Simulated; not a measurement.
**Nudged elastic band run: H8SiSn**

The input (input.yaml):

```yaml
crystal:
  periodic: [false, false, false]
  atoms:
    - { symbol: Sn, position_ang: [0.838182, -0.044314, -0.26936] }
    - { symbol: H, position_ang: [1.269595, -0.016649, 1.379259] }
    - { symbol: H, position_ang: [2.239717, 0.104117, -1.229678] }
    - { symbol: H, position_ang: [-0.217095, 1.253595, -0.600345] }
    - { symbol: H, position_ang: [0.05702, -1.515871, -0.627943] }
    - { symbol: Si, position_ang: [-3.446769, 0.044215, 1.5617] }
    - { symbol: H, position_ang: [-3.60544, -0.801289, 0.351791] }
    - { symbol: H, position_ang: [-4.296487, -0.489153, 2.655963] }
    - { symbol: H, position_ang: [-3.851483, 1.438129, 1.251373] }
    - { symbol: H, position_ang: [-2.024436, 0.02722, 1.99114] }
basis:
  gaussian: { orbitals: def2-TZVP }
hamiltonian:
  xc: pbe0
neb:
  order_check: false
  images: 7
  f_tol: 0.05
  max_iterations: 60
  final_atoms:
    - { symbol: Sn, position_ang: [-0.54522463, -0.22721638, -0.71345055] }
    - { symbol: H, position_ang: [0.11923205, 0.60487739, 3.13955919] }
    - { symbol: H, position_ang: [0.83325096, -0.06115927, 0.28230281] }
    - { symbol: H, position_ang: [-0.50546429, 1.01584092, -1.88393665] }
    - { symbol: H, position_ang: [-0.43376298, -1.72572623, -1.52534524] }
    - { symbol: Si, position_ang: [-2.69471668, -0.10468493, 0.67755724] }
    - { symbol: H, position_ang: [-3.87669574, -0.37128977, -0.18450126] }
    - { symbol: H, position_ang: [-2.65943867, -1.11707582, 1.76589932] }
    - { symbol: H, position_ang: [-2.840326, 1.24509396, 1.28346991] }
    - { symbol: H, position_ang: [-0.43405001, 0.74134012, 3.62234523] }
  initial_path:
    images:
      - { positions_ang: [[0.838182, -0.044314, -0.26936], [1.269595, -0.016649, 1.379259], [2.239717, 0.104117, -1.229678], [-0.217095, 1.253595, -0.600345], [0.05702, -1.515871, -0.627943], [-3.446769, 0.044215, 1.5617], [-3.60544, -0.801289, 0.351791], [-4.296487, -0.489153, 2.655963], [-3.851483, 1.438129, 1.251373], [-2.024436, 0.02722, 1.99114]] }
      - { positions_ang: [[0.62602035, -0.03175733, -0.20718625], [0.95790363, -0.01366668, 1.55170493], [2.0850113, 0.08112852, -1.07878494], [-0.37327916, 1.2969436, -0.59517623], [-0.16632161, -1.49004528, -0.61950849], [-3.24839117, 0.03217933, 1.39737863], [-3.56721869, -0.82884142, 0.28547226], [-3.89269935, -0.47936548, 2.56554397], [-3.6900521, 1.41474189, 1.14239569], [-1.76816921, 0.01868284, 2.02206043]] }
      - { positions_ang: [[0.41385871, -0.01920066, -0.1450125], [0.64621226, -0.01068436, 1.72415087], [1.93030559, 0.05814005, -0.92789187], [-0.52946331, 1.34029219, -0.59000747], [-0.38966322, -1.46421956, -0.61107397], [-3.05001334, 0.02014366, 1.23305726], [-3.52899738, -0.85639384, 0.21915352], [-3.4889117, -0.46957795, 2.47512493], [-3.5286212, 1.39135478, 1.03341838], [-1.51190242, 0.01014568, 2.05298086]] }
      - { positions_ang: [[0.20169706, -0.00664399, -0.08283876], [0.3345209, -0.00770203, 1.8965968], [1.77559989, 0.03515157, -0.77699881], [-0.68564747, 1.38364079, -0.5848387], [-0.61300482, -1.43839384, -0.60263946], [-2.85163551, 0.00810799, 1.06873588], [-3.49077606, -0.88394626, 0.15283478], [-3.08512406, -0.45979043, 2.3847059], [-3.3671903, 1.36796767, 0.92444107], [-1.25563563, 0.00160853, 2.08390129]] }
      - { positions_ang: [[-0.01046459, 0.00591268, -0.02066501], [0.02282953, -0.00471971, 2.06904273], [1.62089418, 0.01216309, -0.62610575], [-0.84183162, 1.42698939, -0.57966994], [-0.83634643, -1.41256812, -0.59420494], [-2.65325767, -0.00392768, 0.90441451], [-3.45255475, -0.91149868, 0.08651604], [-2.68133641, -0.4500029, 2.29428686], [-3.2057594, 1.34458056, 0.81546376], [-0.99936883, -0.00692863, 2.11482172]] }
      - { positions_ang: [[-0.1441546, -0.05236958, -0.19386139], [0.04693016, 0.14767956, 2.33667185], [1.42398338, -0.0061675, -0.39900361], [-0.75773979, 1.32420227, -0.90573661], [-0.73570057, -1.49085765, -0.82699002], [-2.66362243, -0.02911699, 0.84770019], [-3.55859, -0.77644645, 0.01876172], [-2.67586197, -0.61677113, 2.16218997], [-3.11440105, 1.31970891, 0.9324653], [-0.85803913, 0.18013856, 2.4917026]] }
      - { positions_ang: [[-0.27784461, -0.11065185, -0.36705778], [0.07103079, 0.30007884, 2.60430096], [1.22707257, -0.02449809, -0.17190147], [-0.67364796, 1.22141515, -1.23180329], [-0.63505471, -1.56914717, -1.05977509], [-2.67398718, -0.0543063, 0.79098588], [-3.66462525, -0.64139422, -0.04899261], [-2.67038754, -0.78353936, 2.03009309], [-3.0230427, 1.29483726, 1.04946684], [-0.71670942, 0.36720575, 2.86858347]] }
      - { positions_ang: [[-0.41153462, -0.16893411, -0.54025416], [0.09513142, 0.45247811, 2.87193008], [1.03016177, -0.04282868, 0.05520067], [-0.58955612, 1.11862804, -1.55786997], [-0.53440884, -1.6474367, -1.29256017], [-2.68435193, -0.07949561, 0.73427156], [-3.77066049, -0.506342, -0.11674694], [-2.66491311, -0.95030759, 1.8979962], [-2.93168435, 1.26996561, 1.16646837], [-0.57537972, 0.55427294, 3.24546435]] }
      - { positions_ang: [[-0.54522463, -0.22721638, -0.71345055], [0.11923205, 0.60487739, 3.13955919], [0.83325096, -0.06115927, 0.28230281], [-0.50546429, 1.01584092, -1.88393665], [-0.43376298, -1.72572623, -1.52534524], [-2.69471668, -0.10468493, 0.67755724], [-3.87669574, -0.37128977, -0.18450126], [-2.65943867, -1.11707582, 1.76589932], [-2.840326, 1.24509396, 1.28346991], [-0.43405001, 0.74134012, 3.62234523]] }
```

Command:

```bash
$ dft run input.yaml --threads 4 --pin off --max-ram 5120MiB --backend cpu --events-out ev --progress --plain --runs-dir out
```

Output, in part (warnings, iteration lines):

```
NEB end point (image 0): max|allowed force component| = 1.465e-2 eV/Å (the criterion of neb.relax_end_points is 1.000e-2)
NEB end point (image 8): max|allowed force component| = 1.019e-2 eV/Å (the criterion of neb.relax_end_points is 1.000e-2)
NEB iter   1: max|band force component| = 4.217e0 eV/Å  barrier→ = 4.7236 eV  barrier← = 4.8058 eV  Δτ_max = 0.2000 Å  (237 SCF iters)
NEB iter   2: max|band force component| = 3.216e0 eV/Å  barrier→ = 3.6717 eV  barrier← = 3.7539 eV  Δτ_max = 0.2000 Å  (207 SCF iters)
NEB iter   3: max|band force component| = 4.007e0 eV/Å  barrier→ = 3.0934 eV  barrier← = 3.1755 eV  Δτ_max = 0.1015 Å  (191 SCF iters)
NEB iter   4: max|band force component| = 1.023e0 eV/Å  barrier→ = 2.8047 eV  barrier← = 2.8869 eV  Δτ_max = 0.2000 Å  (187 SCF iters)
NEB iter   5: max|band force component| = 5.958e-1 eV/Å  barrier→ = 2.1099 eV  barrier← = 2.1920 eV  Δτ_max = 0.1979 Å  (180 SCF iters)
NEB iter   6: max|band force component| = 7.891e-1 eV/Å  barrier→ = 1.9198 eV  barrier← = 2.0020 eV  Δτ_max = 0.0956 Å  (183 SCF iters)
NEB iter   7: max|band force component| = 2.452e0 eV/Å  barrier→ = 1.9462 eV  barrier← = 2.0283 eV  CI = image 3  Δτ_max = 0.1001 Å  (184 SCF iters)
NEB iter   8: max|band force component| = 1.464e0 eV/Å  barrier→ = 2.0282 eV  barrier← = 2.1104 eV  CI = image 4  Δτ_max = 0.2000 Å  (184 SCF iters)
NEB iter   9: max|band force component| = 1.573e0 eV/Å  barrier→ = 2.0310 eV  barrier← = 2.1132 eV  CI = image 4  Δτ_max = 0.2000 Å  (184 SCF iters)
NEB iter  10: max|band force component| = 1.779e0 eV/Å  barrier→ = 2.3692 eV  barrier← = 2.4514 eV  CI = image 3  Δτ_max = 0.1995 Å  (183 SCF iters)
NEB iter  11: max|band force component| = 1.656e0 eV/Å  barrier→ = 2.0306 eV  barrier← = 2.1128 eV  CI = image 3  Δτ_max = 0.1972 Å  (187 SCF iters)
NEB iter  12: max|band force component| = 1.843e0 eV/Å  barrier→ = 2.3234 eV  barrier← = 2.4056 eV  CI = image 4  Δτ_max = 0.2000 Å  (185 SCF iters)
NEB iter  13: max|band force component| = 1.919e0 eV/Å  barrier→ = 2.1196 eV  barrier← = 2.2018 eV  CI = image 3  Δτ_max = 0.1991 Å  (182 SCF iters)
NEB iter  14: max|band force component| = 1.776e0 eV/Å  barrier→ = 2.0462 eV  barrier← = 2.1284 eV  CI = image 4  Δτ_max = 0.2000 Å  (182 SCF iters)
NEB iter  15: max|band force component| = 2.199e0 eV/Å  barrier→ = 2.3416 eV  barrier← = 2.4238 eV  CI = image 3  Δτ_max = 0.1977 Å  (182 SCF iters)
NEB iter  16: max|band force component| = 2.038e0 eV/Å  barrier→ = 2.0661 eV  barrier← = 2.1483 eV  CI = image 4  Δτ_max = 0.2000 Å  (185 SCF iters)
NEB iter  17: max|band force component| = 2.110e0 eV/Å  barrier→ = 2.2503 eV  barrier← = 2.3325 eV  CI = image 3  Δτ_max = 0.2000 Å  (184 SCF iters)
NEB iter  18: max|band force component| = 2.222e0 eV/Å  barrier→ = 2.1079 eV  barrier← = 2.1901 eV  CI = image 4  Δτ_max = 0.1997 Å  (185 SCF iters)
NEB iter  19: max|band force component| = 1.913e0 eV/Å  barrier→ = 1.9166 eV  barrier← = 1.9988 eV  CI = image 3  Δτ_max = 0.2000 Å  (179 SCF iters)
NEB iter  20: max|band force component| = 1.678e0 eV/Å  barrier→ = 2.2323 eV  barrier← = 2.3145 eV  CI = image 4  Δτ_max = 0.1906 Å  (180 SCF iters)
NEB iter  21: max|band force component| = 1.951e0 eV/Å  barrier→ = 1.8749 eV  barrier← = 1.9571 eV  CI = image 4  Δτ_max = 0.2000 Å  (169 SCF iters)
NEB iter  22: max|band force component| = 2.302e0 eV/Å  barrier→ = 1.9268 eV  barrier← = 2.0090 eV  CI = image 4  Δτ_max = 0.2000 Å  (179 SCF iters)
NEB iter  23: max|band force component| = 2.572e0 eV/Å  barrier→ = 1.9942 eV  barrier← = 2.0764 eV  CI = image 4  Δτ_max = 0.1998 Å  (177 SCF iters)
NEB iter  24: max|band force component| = 3.006e0 eV/Å  barrier→ = 2.0781 eV  barrier← = 2.1603 eV  CI = image 3  Δτ_max = 0.2000 Å  (179 SCF iters)
NEB iter  25: max|band force component| = 1.791e0 eV/Å  barrier→ = 1.9035 eV  barrier← = 1.9857 eV  CI = image 3  Δτ_max = 0.2000 Å  (179 SCF iters)
NEB iter  26: max|band force component| = 1.763e0 eV/Å  barrier→ = 1.8597 eV  barrier← = 1.9419 eV  CI = image 4  Δτ_max = 0.2000 Å  (185 SCF iters)
NEB iter  27: max|band force component| = 2.530e0 eV/Å  barrier→ = 2.0025 eV  barrier← = 2.0847 eV  CI = image 3  Δτ_max = 0.2000 Å  (183 SCF iters)
NEB iter  28: max|band force component| = 1.423e0 eV/Å  barrier→ = 1.7344 eV  barrier← = 1.8166 eV  CI = image 3  Δτ_max = 0.2000 Å  (181 SCF iters)
NEB iter  29: max|band force component| = 1.731e0 eV/Å  barrier→ = 1.9703 eV  barrier← = 2.0525 eV  CI = image 4  Δτ_max = 0.1898 Å  (187 SCF iters)
NEB iter  30: max|band force component| = 1.882e0 eV/Å  barrier→ = 2.1119 eV  barrier← = 2.1940 eV  CI = image 3  Δτ_max = 0.2000 Å  (184 SCF iters)
NEB iter  31: max|band force component| = 1.645e0 eV/Å  barrier→ = 1.7875 eV  barrier← = 1.8696 eV  CI = image 4  Δτ_max = 0.1963 Å  (187 SCF iters)
NEB iter  32: max|band force component| = 1.812e0 eV/Å  barrier→ = 2.0724 eV  barrier← = 2.1546 eV  CI = image 3  Δτ_max = 0.1958 Å  (183 SCF iters)
NEB iter  33: max|band force component| = 2.017e0 eV/Å  barrier→ = 2.0326 eV  barrier← = 2.1148 eV  CI = image 3  Δτ_max = 0.2000 Å  (180 SCF iters)
NEB iter  34: max|band force component| = 1.683e0 eV/Å  barrier→ = 1.8788 eV  barrier← = 1.9610 eV  CI = image 4  Δτ_max = 0.1918 Å  (171 SCF iters)
NEB iter  35: max|band force component| = 1.525e0 eV/Å  barrier→ = 1.8570 eV  barrier← = 1.9392 eV  CI = image 4  Δτ_max = 0.2000 Å  (180 SCF iters)
NEB iter  36: max|band force component| = 1.906e0 eV/Å  barrier→ = 2.0959 eV  barrier← = 2.1781 eV  CI = image 4  Δτ_max = 0.2000 Å  (188 SCF iters)
NEB iter  37: max|band force component| = 2.375e0 eV/Å  barrier→ = 2.0575 eV  barrier← = 2.1397 eV  CI = image 4  Δτ_max = 0.2000 Å  (185 SCF iters)
NEB iter  38: max|band force component| = 2.840e0 eV/Å  barrier→ = 2.3156 eV  barrier← = 2.3978 eV  CI = image 4  Δτ_max = 0.1971 Å  (183 SCF iters)
NEB iter  39: max|band force component| = 3.382e0 eV/Å  barrier→ = 3.0950 eV  barrier← = 3.1772 eV  CI = image 4  Δτ_max = 0.2000 Å  (185 SCF iters)
NEB iter  40: max|band force component| = 3.244e0 eV/Å  barrier→ = 3.1966 eV  barrier← = 3.2788 eV  CI = image 4  Δτ_max = 0.1985 Å  (184 SCF iters)
NEB iter  41: max|band force component| = 3.367e0 eV/Å  barrier→ = 3.1955 eV  barrier← = 3.2777 eV  CI = image 4  Δτ_max = 0.1988 Å  (182 SCF iters)
NEB iter  42: max|band force component| = 3.302e0 eV/Å  barrier→ = 3.3263 eV  barrier← = 3.4085 eV  CI = image 4  Δτ_max = 0.2000 Å  (181 SCF iters)
NEB iter  43: max|band force component| = 3.073e0 eV/Å  barrier→ = 3.6675 eV  barrier← = 3.7497 eV  CI = image 4  Δτ_max = 0.2000 Å  (185 SCF iters)
NEB iter  44: max|band force component| = 3.526e0 eV/Å  barrier→ = 3.6608 eV  barrier← = 3.7429 eV  CI = image 4  Δτ_max = 0.2000 Å  (187 SCF iters)
NEB iter  45: max|band force component| = 3.945e0 eV/Å  barrier→ = 3.4883 eV  barrier← = 3.5705 eV  CI = image 4  Δτ_max = 0.2000 Å  (190 SCF iters)
NEB iter  46: max|band force component| = 4.154e0 eV/Å  barrier→ = 3.1697 eV  barrier← = 3.2518 eV  CI = image 4  Δτ_max = 0.2000 Å  (183 SCF iters)
NEB iter  47: max|band force component| = 2.460e0 eV/Å  barrier→ = 3.1482 eV  barrier← = 3.2304 eV  CI = image 4  Δτ_max = 0.0980 Å  (189 SCF iters)
NEB iter  48: max|band force component| = 1.887e0 eV/Å  barrier→ = 2.8129 eV  barrier← = 2.8951 eV  CI = image 4  Δτ_max = 0.1892 Å  (181 SCF iters)
NEB iter  49: max|band force component| = 8.428e-1 eV/Å  barrier→ = 2.5037 eV  barrier← = 2.5858 eV  CI = image 4  Δτ_max = 0.1896 Å  (184 SCF iters)
NEB iter  50: max|band force component| = 3.584e-1 eV/Å  barrier→ = 2.4058 eV  barrier← = 2.4880 eV  CI = image 4  Δτ_max = 0.1933 Å  (184 SCF iters)
NEB iter  51: max|band force component| = 6.563e-1 eV/Å  barrier→ = 2.3832 eV  barrier← = 2.4654 eV  CI = image 4  Δτ_max = 0.0995 Å  (176 SCF iters)
NEB iter  52: max|band force component| = 9.745e-1 eV/Å  barrier→ = 2.3578 eV  barrier← = 2.4399 eV  CI = image 4  Δτ_max = 0.1000 Å  (181 SCF iters)
NEB iter  53: max|band force component| = 1.109e0 eV/Å  barrier→ = 2.3316 eV  barrier← = 2.4138 eV  CI = image 4  Δτ_max = 0.0997 Å  (183 SCF iters)
NEB iter  54: max|band force component| = 1.109e0 eV/Å  barrier→ = 2.3787 eV  barrier← = 2.4609 eV  CI = image 4  Δτ_max = 0.1670 Å  (181 SCF iters)
NEB iter  55: max|band force component| = 1.329e0 eV/Å  barrier→ = 2.3458 eV  barrier← = 2.4280 eV  CI = image 4  Δτ_max = 0.1860 Å  (181 SCF iters)
NEB iter  56: max|band force component| = 1.569e0 eV/Å  barrier→ = 2.5227 eV  barrier← = 2.6049 eV  CI = image 4  Δτ_max = 0.1958 Å  (191 SCF iters)
NEB iter  57: max|band force component| = 2.054e0 eV/Å  barrier→ = 2.4965 eV  barrier← = 2.5787 eV  CI = image 4  Δτ_max = 0.1983 Å  (176 SCF iters)
NEB iter  58: max|band force component| = 2.557e0 eV/Å  barrier→ = 2.6213 eV  barrier← = 2.7035 eV  CI = image 4  Δτ_max = 0.2000 Å  (182 SCF iters)
NEB iter  59: max|band force component| = 3.043e0 eV/Å  barrier→ = 2.5524 eV  barrier← = 2.6346 eV  CI = image 4  Δτ_max = 0.1992 Å  (171 SCF iters)
NEB iter  60: max|band force component| = 3.163e0 eV/Å  barrier→ = 2.3488 eV  barrier← = 2.4310 eV  CI = image 4  Δτ_max = 0.2000 Å  (183 SCF iters)
Error: NEB band did not converge after 60 iterations: max|band force component| = 3.16e0 eV/Å (threshold 5.0e-2); raise `neb.max_iterations` in a new run, which can start from the last band evaluated (`neb.initial_path`, with `crystal.atoms` and `neb.final_atoms` set to its first and last images), …
```

It did not converge within its limit. The band didn't meet its force threshold, so its energies are provisional: the largest band force was still 3.16 eV/Å, and over the last iterations the top moved between 2.35 and 2.62 eV. Neighbouring images lie up to 2.5 Å apart, so the band is torn or far too coarse. The orbitals stay closed-shell, which can raise the energy where a bond breaks towards radicals; this wasn't checked here.

Final band (atoms are numbered from 1 in the order of the input):

```tsv
image	path coordinate (Å)	energy (eV)	Sn1–H2 (Å)	Si6–H10 (Å)	Sn1–Si6 (Å)
0	0.00	0.00	1.70	1.49	4.66
1	2.52	0.00	1.70	1.48	4.68
2	5.04	0.00	1.70	1.48	4.71
3	7.56	1.83	1.75	1.49	3.40
4	10.09	2.35	3.58	1.82	3.07
5	11.96	0.33	3.12	2.72	2.60
6	13.83	-0.08	3.91	3.96	2.56
7	15.71	-0.08	4.06	4.14	2.56
8	17.58	-0.08	4.00	3.81	2.56
```

Time of the run: 9.7 min on 4 threads of Arm Neoverse V1, with other jobs on the host, peak memory 0.31 GiB.
